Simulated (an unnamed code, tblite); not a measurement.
Cost and result up the ladder for [closo-1-CB4 (H on C)]- (CH5B4⁻) (10 atoms). Total charge -1; singlet. Geometry: PBE-D4/def2-SVPD.

Cartesian coordinates in Å:
```
B 0.005 -1.052 0.066
B 0.046 0.583 0.877
C -1.168 -0.017 0.093
B 1.288 0.019 -0.103
B -0.098 0.468 -0.940
H -0.059 -2.265 0.148
H 0.028 1.254 1.893
H -2.258 -0.033 0.180
H 2.496 0.037 -0.199
H -0.281 1.006 -2.017
```

The unnamed code on 4 threads of Arm Neoverse V1 on a shared host; xTB runs through tblite. Times are rough, summed over both states, and most runs start from the orbitals of an earlier one. PBE0-D4/def2-TZVPD serves as the yardstick here, not as an exact answer. The other state is a doublet.

The xTB rows come from tblite.

Raw xTB energies of ions are shifted by several eV.

```
               level  functions  vertical IE (eV)  difference from PBE0-D4/def2-TZVPD (eV)
            GFN1-xTB         30              7.75                                     4.32
r2SCAN-D4/def2-TZVPD        230              3.33                                    -0.09
  PBE0-D4/def2-TZVPD        230              3.43                                     0.00
            GFN2-xTB         25              5.86                                     2.43
   PBE-D4/def2-TZVPD        230              3.43                                     0.01
```

(1) Estimate how long each takes.

Answers

(1) PBE-D4/def2-TZVPD 11 s; PBE0-D4/def2-TZVPD 14 s; r2SCAN-D4/def2-TZVPD 23 s. On shared hardware such times vary by a factor of up to 3.
